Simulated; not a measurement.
The gradient vanishes at this geometry of FeH3, reached from a start meant as the trigonal planar trihydride. On the way two H atoms bonded to each other, so this is a hydride with a side-on dihydrogen ligand, HFe(H2).

```xyz
4

Fe    -0.1964    -0.4106     0.0023
H      0.9076     0.9558    -0.0069
H      0.1748     1.3065    -0.0044
H     -0.8859    -1.8519     0.0091
```
Charge 0, spin multiplicity 4.

Is this stationary point a minimum or a saddle point for B3LYP (VWN5)/def2-TZVP, unrestricted? Give the evidence from the Hessian.

Minimum. Modes (cm⁻¹): 340, 446, 847, 1354, 1738, 3295. No other multiplicity that converged ends lower. At this point <S²> = 3.79.
